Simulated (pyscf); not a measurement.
## F–CH•–O–Si(F)(F)–F (SMILES F[CH]O[Si](F)(F)F), doublet

Gas-phase minimum from PySCF at ωB97X-D3(BJ)/def2-SVP, one conformer. Other isomers of F–CH•–O–Si(F)(F)–F were not searched in full and may lie lower. 

```
O
C 1 1.3524
F 2 1.3401 1 112.98
H 2 1.0980 3 114.02 1 133.17
Si 1 1.6432 2 126.79 4 -165.30
F 5 1.5918 1 107.10 2 -162.72
F 5 1.5934 6 109.56 1 -120.59
F 5 1.5935 6 108.56 7 -118.70
```
Charge 0, spin multiplicity 2.

Properties at ωB97X-D3(BJ)/def2-SVP:

| Item | Value |
|---|---|
| Harmonic wavenumbers, unscaled | 44, 68, 121, 225, 262, 339, 360, 377, 627, 733, 937, 954, 1025, 1031, 1184, 1313, 1365, 3194 cm⁻¹ |
| Zero-point energy | 20.2 kcal/mol |
| Rotational symmetry number | 1 |
| Entropy of this conformer at 298 K and 1 atm, rigid rotor and harmonic oscillator, modes under 100 cm⁻¹ raised to 100 | 368.6 J/(mol K) |
| Dipole moment | 1.56 D |
| Spin expectation value S2 | 0.752 |

Single-point totals, which compare only within one level:

| level | total energy (hartree) |
|---|---|
| ωB97X-D3(BJ)/def2-TZVP | -803.28980 |
| PBE/def2-TZVP | -802.57608 |
| r²SCAN/def2-TZVP | -802.99258 |
| B3LYP-D3(BJ)/def2-TZVP | -803.25622 |
| PBE0-D3(BJ)/def2-TZVP | -802.60675 |
| M06-2X/def2-TZVP | -803.04170 |
| ωB97M-D3(BJ)/def2-TZVP | -803.36516 |

The lowest mode is so soft that the shape along it may change with the basis. Soft torsions are taken as harmonic, which can shift the entropy by several J/(mol K).
